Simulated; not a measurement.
The zinc ion Zn4+, configuration [Ar] 3d8 (the NIST ground configuration). Calculated with a radial shooting solver on a logarithmic mesh with Libxc functionals: Dirac Kohn-Sham, B86b exchange with PBE correlation, spin-unpolarised, spherical densities, finite nucleus; open shells fill j = l - 1/2 first; Fermi nuclear charge, rms radius 3.9283 fm.

Normalised radial functions P(r) = r R(r) (large component), r in bohr:

```
   r/bohr * 3p3/2 (the largest magnitude, 1.28, reaches the edge; | marks zero)
 0.002183                             *
  0.00323                             *
 0.004819                             *
 0.007132                             *
  0.01056                             |*
  0.01575                             |*
   0.0233                             | *
  0.03449                             |    *
  0.05145                             |       *
  0.07614                             |           *
   0.1127                             |             *
   0.1681                             |           *
   0.2488                             *
   0.3682             *               |
   0.5493  *                          |
   0.8129      *                      |
    1.203                  *          |
    1.795                          *  |
    2.656                             *
    3.931                             *
    5.864                             *
```

3p3/2: eigenvalue -147.46 eV, 1 radial node at r = 0.251 bohr, <r> = 0.700 bohr, 90 % of the charge inside 1.07 bohr.

The run behind this needed 0.1 s of wall time on one thread (processor not recorded).
